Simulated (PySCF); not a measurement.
Cost against size for one kind of job: PySCF 2.14.0, density-fitted response routines, GIAO PBE0/pcSseg-1 NMR shielding, non-relativistic, gas phase; work: shieldings, charges and field gradients. Hardware: an x86-64 server with one thread (shared host). The host was shared with other jobs, so the times are rough.

```json
{"species (SMILES)": "N[SiH3]", "atoms": "7", "electrons": "26", "basis functions": "66", "SCF cycles": "10", "wall time": "2.6 s"}
{"species (SMILES)": "[H]/N=C\\CC", "atoms": "11", "electrons": "32", "basis functions": "103", "SCF cycles": "12", "wall time": "?"}
{"species (SMILES)": "C[BH2-]OC(F)(F)F", "atoms": "12", "electrons": "58", "basis functions": "144", "SCF cycles": "14", "wall time": "?"}
{"species (SMILES)": "C/N=C\\CCB(O)O", "atoms": "18", "electrons": "62", "basis functions": "186", "SCF cycles": "14", "wall time": "?"}
{"species (SMILES)": "CCO[SiH]1C[SiH2]C1", "atoms": "19", "electrons": "72", "basis functions": "193", "SCF cycles": "13", "wall time": "27 s"}
```

Estimate the withheld figures.

`[H]/N=C\CC`: 7.9 s; `C[BH2-]OC(F)(F)F`: 14 s; `C/N=C\CCB(O)O`: 20 s.

With all rows, how does the wall time grow with the number of basis functions N?

A straight line through log(time) against log(N) has slope 2.0 between N = 66 and 193, and the rows scatter about it by a factor of about 1.1 (standard error of the fit). This is a fit to these rows, whose iteration counts differ, not the method's formal scaling.

Which species took longest, and how many times the shortest run?

`CCO[SiH]1C[SiH2]C1`, at 27 s: about 10 times the shortest (2.6 s).
